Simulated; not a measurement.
Reaction (formal hydrolysis of the Al–N bond): `C[O][Al]([NH2])[Cl]` + H₂O → `C[O][Al]([OH])[Cl]` + NH₃

Calculated with an electronic-structure code (gas phase, PBE0-D4/def2-TZVP geometries, no zero-point term in ΔE). CCSD(T)/CBS adds triple-zeta CCSD(T) − MP2 to the extrapolated MP2 energy (def2 sets, frozen cores). This one scheme is used for every species. Functionals use def2-TZVPP. One conformer a species, not always the lowest.

```json
{"level": "BLYP-D4", "ΔE (kJ/mol)": "-42.7"}
{"level": "r2SCAN", "ΔE (kJ/mol)": "-43.7"}
{"level": "HF/def2-SVP", "ΔE (kJ/mol)": "-41.4"}
{"level": "SCS-MP2/def2-QZVPP", "ΔE (kJ/mol)": "-41.8"}
```

Question: What does CCSD(T)/CBS give? (Best estimate.)

Answer: the program gave: -39.4 kJ/mol. The listed levels differ from it by -3.3, -4.3, -2.0, -2.4 kJ/mol.

Largest T1 diagnostic among the species: 0.011.

Leaving LDA and LC-ωPBE aside and taking each functional with its dispersion term where it has one, the values, not all of them listed here, spread over 5.4 kJ/mol, from B97M-V to HSE06-D4. LDA lies +3.5 kJ/mol from PBE without D4.

CCSD(T)/CBS has its own doubt, a few kJ/mol and more with outer-core shells, so smaller differences from it don't rank the levels.

Wall times of runs on species here (3 to 10 atoms): BLYP-D4/def2-TZVPP single point (4 runs), 0.2 to 2 s each; PBE0-D4/def2-TZVP vibrational analysis (4 runs), 0.8 s to 2.2 min each. They ran on 2 to 4 threads of various AMD EPYC, Arm Neoverse and Intel Xeon processors (where recorded). Some hosts were shared, so the times are rough. The program was a development build.
